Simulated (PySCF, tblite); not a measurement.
Parent: `[CH2:1]=[CH:2]/[P:3]=[CH:4]\[C:5]([F:6])([F:7])[F:8]` with C1–C2–P3–C4 -79°, C4H4F3P.

Computed geometry: GFN2-xTB, gas phase. One conformer each, not checked by frequencies here.

```csv
coordinate of the parent,value
C1=C2,1.323 Å
C2–P3,1.824 Å
P3=C4,1.674 Å
C4–C5,1.483 Å
C5–F6,1.352 Å
C5–F7,1.349 Å
C5–F8,1.342 Å
C1–C2–P3,124.3°
C2–P3–C4,102.7°
P3–C4–C5,126.8°
C4–C5–F6,113.5°
C4–C5–F7,113.5°
C4–C5–F8,111.8°
F6–C5–F7,105.5°
F6–C5–F8,105.8°
F7–C5–F8,106.1°
```

Q: How does the shared frame change in `[F:1][C:2]([F:3])([F:4])/[CH:5]=[P:6]\[c:7]1[cH:8][cH:9][cH:10][cH:11][n:12]1` with C5–P6–C7–C8 -73°, C7H5F3NP? Atoms pair as P3 = P6, C4 = C5, C5 = C2, F6 = F3, F7 = F1, F8 = F4 (parent first).

A: 
```tsv
parent	relative	value in the relative	change
P3=C4	P6=C5	1.675 Å	+0.001
C4–C5	C5–C2	1.484 Å	+0.001
C5–F6	C2–F3	1.355 Å	+0.003
C5–F7	C2–F1	1.347 Å	-0.002
C5–F8	C2–F4	1.342 Å	0.000
P3–C4–C5	P6–C5–C2	127.8°	+1.0
C4–C5–F6	C5–C2–F3	113.0°	-0.5
C4–C5–F7	C5–C2–F1	114.4°	+0.9
C4–C5–F8	C5–C2–F4	111.7°	-0.1
F6–C5–F7	F3–C2–F1	105.2°	-0.3
F6–C5–F8	F3–C2–F4	105.6°	-0.2
F7–C5–F8	F1–C2–F4	106.2°	+0.1
```

No shared bond changes by more than 0.004 Å. Bonds of the relative outside the shared frame: P6–C7 1.836, C7–C8 1.389, C8–C9 1.385, C9–C10 1.386, C10–C11 1.387, C11–N12 1.319, C7–N12 1.326 Å. Point group C1 → C1.

Q: How does the shared frame change in `[CH3:1][S:2][CH2:3]/[P:4]=[CH:5]\[C:6]([F:7])([F:8])[F:9]` with C1–S2–C3–P4 -76°, S2–C3–P4–C5 -130°, C4H6F3PS? Atoms pair as C2 = C3, P3 = P4, C4 = C5, C5 = C6, F6 = F8, F7 = F7, F8 = F9 (parent first).

A: 
```
  parent  relative  value in the relative  change
   C2–P3     C3–P4                1.865 Å  +0.041
   P3=C4     P4=C5                1.673 Å  -0.001
   C4–C5     C5–C6                1.481 Å  -0.002
   C5–F6     C6–F8                1.352 Å   0.000
   C5–F7     C6–F7                1.353 Å  +0.004
   C5–F8     C6–F9                1.340 Å  -0.002
C2–P3–C4  C3–P4–C5                 104.8°    +2.1
P3–C4–C5  P4–C5–C6                 128.2°    +1.4
C4–C5–F6  C5–C6–F8                 113.8°    +0.3
C4–C5–F7  C5–C6–F7                 113.1°    -0.4
C4–C5–F8  C5–C6–F9                 112.0°    +0.2
F6–C5–F7  F8–C6–F7                 105.1°    -0.4
F6–C5–F8  F8–C6–F9                 106.1°    +0.3
F7–C5–F8  F7–C6–F9                 106.2°    +0.1
```

Of the parent's bonds, C2–P3 changes most (+0.041 Å). Bonds of the relative outside the shared frame: C1–S2 1.813, S2–C3 1.830 Å. Point group C1 → C1.

Cost: on one thread of Arm Neoverse V2 (where recorded), GFN2-xTB geometry optimisation in tblite, 0.52 s. Some hosts were shared with other jobs.
